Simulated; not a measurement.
Task: Spin polarisation of the 6d4 shell in Sg. Start: [Rn] 5f14 6d(up 2, down 2) 7s2; electrons of 6d are moved from spin down to spin up, other shells keep equal spins. All-electron calculation, scalar-relativistic Kohn-Sham, PBE, spin-polarised, spherical densities, point nucleus. Program: a radial shooting solver on a logarithmic mesh with Libxc functionals. Estimate the energy gained and the exchange splitting at a moment of 4 Bohr magnetons.

Result: At moment 4 the spin-polarisation energy is -2.054 eV and the 6d exchange splitting 2.053 eV, that is 0.513 eV per Bohr magneton; E = -I m^2/4 would give I = 0.514 eV.

Timing: two timed runs behind this took 0.41 s of wall time each, on one thread (processor not recorded).
